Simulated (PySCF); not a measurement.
PySCF was given this input:
```python
from pyscf import gto, scf, dft

mol = gto.Mole()
mol.atom = '''
    Si   -0.000000   -0.000000   -0.548582
    O     0.000000    0.000000    0.960019
'''
mol.basis = 'def2-tzvpp'
mol.charge = 0
mol.spin = 0
mol.verbose = 4
mol.build()

mf = dft.RKS(mol)
mf.xc = 'pbe'
mf = mf.density_fit(auxbasis='def2-universal-jkfit')
mf.kernel()
mf.analyze()
```

Question: What does this run give for the total energy, HOMO-LUMO gap, number of basis functions, HOMO energy, nuclear repulsion energy?

Answer: 
```yaml
total_energy: -364.544142 Ha
HOMO-LUMO gap: 4.63 eV
number_of_basis_functions: 73
HOMO energy: -7.40 eV
nuclear_repulsion_energy: 39.2866 Eh
```
